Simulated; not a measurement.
Neutral oganesson, configuration [Rn] 5f14 6d10 7s2 7p6 (a chosen configuration; the ground configuration is not known). Method: Dirac Kohn-Sham, LDA (Slater exchange, Perdew-Wang correlation), spin-unpolarised, spherical densities, point nucleus; computed with a radial shooting solver on a logarithmic mesh with Libxc functionals.

Normalised radial functions P(r) = r R(r) (large component), r in bohr:

r	6d3/2
0.001785	0.0005
0.002095	0.0007
0.002458	0.0010
0.002885	0.0014
0.003386	0.0020
0.003973	0.0029
0.004662	0.0040
0.005471	0.0057
0.006421	0.0080
0.007535	0.0114
0.008772	0.0158
0.01029	0.0222
0.01208	0.0311
0.01418	0.0432
0.01664	0.0594
0.01952	0.0806
0.02291	0.1076
0.02688	0.1405
0.03155	0.1786
0.03702	0.2194
0.04345	0.2582
0.05099	0.2871
0.05983	0.2955
0.06965	0.2735
0.08174	0.2087
0.09592	0.0973
0.1126	-0.0521
0.1321	-0.2135
0.155	-0.3444
0.1819	-0.3944
0.2135	-0.3244
0.2505	-0.1292
0.294	0.1468
0.345	0.4128
0.4049	0.5603
0.4751	0.5098
0.5531	0.2687
0.6491	-0.1243
0.7617	-0.5453
0.8939	-0.8757
1.049	-1.0396
1.231	-1.0250
1.445	-0.8745
1.695	-0.6573
1.989	-0.4384
2.334	-0.2595
2.74	-0.1357
3.215	-0.0621
3.743	-0.0257
4.392	-0.0086
5.154	-0.0024
6.048	-0.0005
7.098	-0.0001
8.329	0.0000
9.775	0.0000

6d3/2: eigenvalue -39.184 eV, 3 radial nodes at r = 0.107, 0.271, 0.619 bohr, <r> = 1.26 bohr, 90 % of the charge inside 1.83 bohr.

The run behind this needed 0.25 s (wall time) on one thread (processor not recorded).
